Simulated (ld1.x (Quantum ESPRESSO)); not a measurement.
**fluorine: TM pseudisation with PBEsol, scalar-relativistic reference atom.**

ld1.x (Quantum ESPRESSO) 7.5 input, shortened:

```
&input
   title='F', zed=9., rel=1, dft='PBESOL', iswitch=3,
   config='[He] 2s2 2p3 3d-2'
 /
 &inputp
   pseudotype=2, tm=.true., lloc=-1, rcloc=0.65,
   nlcc=.true., new_core_ps=.true.
 /
3
2S  1  0   2.00   0.00  0.50  0.50  0.0
2P  2  1   3.00   0.00  1.45  1.45  0.0
3D  3  2  -2.00   0.05  1.40  1.40  0.0
 &test
   configts(1)='2s2 2p3'
 /
```

All-electron outer shells of the reference configuration (PBEsol, scalar-relativistic, ld1.x):

```csv
shell,level (eV),outermost node (bohr),outermost maximum (bohr)
2s,-67.75,0.24,0.73
2p,-48.88,–,0.66
```

(1) What does a ghost test show?

(2) Tests: 2s2 2p5; 2s2 2p4; 2s2 2p2; 2s1 2p5; 2s2 2p4.5; 2s2 2p5.3; 2s1 2p6. Which has the largest error in its energy relative to the reference configuration, and how large is it?

## Answers

(1) No extra level below or beside the all-electron valence levels (s, p, d, f tested).

(2) 2s1 2p6, with +451 meV (all-electron minus pseudo) on -38.90 eV.

The calculation behind this needed 1.1 s of wall time on one thread (processor not recorded).
